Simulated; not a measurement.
Calculated with an electronic-structure code (gas phase, PBE0-D4/def2-TZVP geometries, no zero-point term in ΔE). CCSD(T)/CBS adds triple-zeta CCSD(T) − MP2 to the extrapolated MP2 energy (def2 sets, frozen cores). Functionals use def2-TZVPP. B3LYP here is the variant with VWN-RPA as its local correlation; programs differ in this. Each species was taken in one conformer, which may not be the lowest.

Reaction (redistribution): `CB(C)N[SiH3]` + `BCB` → `BCB(C)C` + `BN[SiH3]`

`CB(C)N[SiH3]`:

Cartesian coordinates in Å:
```
C -0.187 -2.095 0.369
B -0.122 -0.568 -0.015
C -0.854 -0.048 -1.312
N 0.586 0.339 0.809
Si 0.792 2.049 0.570
H -1.217 -2.466 0.349
H 0.238 -2.332 1.349
H 0.354 -2.688 -0.377
H -0.666 -0.709 -2.163
H -0.599 0.970 -1.619
H -1.938 -0.073 -1.149
H 1.017 -0.045 1.637
H 1.596 2.556 1.713
H 1.510 2.347 -0.697
H -0.511 2.763 0.539
```

`BCB`:

Cartesian coordinates in Å:
```
B 0.625 -0.885 0.703
C -0.569 0.003 0.269
B -0.106 0.946 -0.871
H 1.131 -1.628 -0.088
H 1.067 -0.836 1.814
H -1.099 0.493 1.084
H -1.217 -0.714 -0.269
H -0.130 2.136 -0.744
H 0.298 0.483 -1.898
```

`BCB(C)C`:

Cartesian coordinates in Å:
```
B 1.953 -0.713 -0.156
C 1.122 0.545 -0.482
B -0.355 0.222 -0.005
C -1.463 -0.043 -1.079
C -0.701 0.158 1.520
H 2.316 -0.928 0.966
H 2.202 -1.528 -0.999
H 1.139 0.813 -1.540
H 1.457 1.372 0.157
H -1.803 0.942 -1.431
H -2.347 -0.561 -0.699
H -1.090 -0.560 -1.967
H 0.054 0.578 2.189
H -1.673 0.609 1.742
H -0.811 -0.904 1.784
```

`BN[SiH3]`:

Z-matrix (Å, degrees):
```
Si
N 1 1.745
H 1 1.487 2 110.4
H 1 1.480 2 107.6 3 -120.5
H 1 1.487 2 110.4 3 119.0
B 2 1.399 1 126.7 3 120.4
H 2 1.011 1 116.7 3 -59.6
H 6 1.198 2 119.6 1 -180.0
H 6 1.198 2 119.0 1 -0.0
```

```
             level  ΔE (kJ/mol)  difference from CCSD(T)/CBS
            PBE-D4        -16.9                         -2.6
          B3LYP-D4        -15.1                         -0.8
           ωB97M-V        -14.9                         -0.6
            r2SCAN        -15.7                         -1.4
              PBE0        -15.3                         -1.0
     HF/def2-TZVPP        -10.9                          3.4
SCS-MP2/def2-TZVPP        -14.4                         -0.1
     HF/def2-QZVPP        -11.0                          3.3
    MP2/def2-QZVPP        -14.8                         -0.5
SCS-MP2/def2-QZVPP        -14.3                          0.0
       CCSD(T)/CBS        -14.3                            0
```

Largest T1 diagnostic among the species: 0.012.

In def2-TZVPP, CCSD(T) changes the Hartree–Fock value by −3.7 kJ/mol (the triples alone add −0.8 kJ/mol) and MP2 changes it by −4.1 kJ/mol.

CCSD(T)/CBS has its own doubt, a few kJ/mol and more with outer-core shells, so smaller differences from it don't rank the levels.

Wall times of runs on species here (9 to 15 atoms): PBE-D4/def2-TZVPP single point (4 runs), 1.1 to 4.1 s each; B3LYP-D4/def2-TZVPP single point (4 runs), 1.3 to 9 s each; B97M-V/def2-TZVPP single point (3 runs), 3.7 to 10 s each; MP2/def2-QZVPP single point (4 runs), 6 to 42 s each; PBE0-D4/def2-TZVP relaxation (4 runs), 9 s to 1.7 min each; CCSD(T)/def2-TZVPP single point (4 runs), 13 s to 15 min each. They ran on 2 to 4 threads of Arm Neoverse V1 or Arm Neoverse V2 (where recorded). Some hosts were shared with other jobs. The program was a development build.
